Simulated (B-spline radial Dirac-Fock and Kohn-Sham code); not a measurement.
Fm 5d3/2: cross section and angular parameters

System: neutral fermium, [Rn] 5f12 7s2; threshold 153.4 eV (orbital energy of the model). Model: Dirac-Hartree-Slater photoionisation with a Latter tail; cross sections with all multipoles, angular parameters from the dipole term and its interference with E2. Program: a radial finite-basis atomic code.

For linearly polarised light dσ/dΩ = σ/(4π) [1 + β P₂(cos θ) + (δ + γ cos²θ) sin θ cos φ], with θ from the polarisation vector and φ the angle between the beam and the projection of the electron momentum on the plane normal to the polarisation.

```csv
hν (eV),σ (kb),β,γ,δ
204,657,1.125,-0.106,-0.016
255,231,1.508,-0.578,0.090
264,199,1.417,-0.464,0.090
374,88.4,-0.668,0.293,-0.062
461,?,?,?,?
516,90.2,-0.654,-0.136,0.095
579,90.5,-0.435,-0.072,0.108
664,88.3,-0.173,0.039,0.102
800,81.0,0.145,0.168,0.078
918,73.4,0.346,0.222,0.056
1486.9,42.9,0.866,0.159,0.005
1840,31.4,1.026,0.072,-0.001
2000,27.5,1.080,0.039,-0.001
2180,23.8,1.131,0.009,0.001
2984.4,13.4,1.280,-0.046,0.013
3920,7.70,1.369,0.001,0.030
3930,7.66,1.370,0.002,0.030
4000,7.37,1.375,0.009,0.032
4330,6.21,1.394,0.044,0.037
6000,2.93,1.446,0.286,0.062
6690,2.24,1.455,0.400,0.070
8047.8,1.40,1.460,0.630,0.086
9930,0.796,1.451,0.940,0.105
10800,0.631,1.443,1.075,0.113
12300,0.437,1.428,1.298,0.127
```

Question: Give the values at 461 eV.

Answer: σ = 88.5 kb, β = -0.823, γ = -0.118, δ = 0.059.

Values without a named source are computed, but for edge energies of neutral atoms, which are taken from tables.
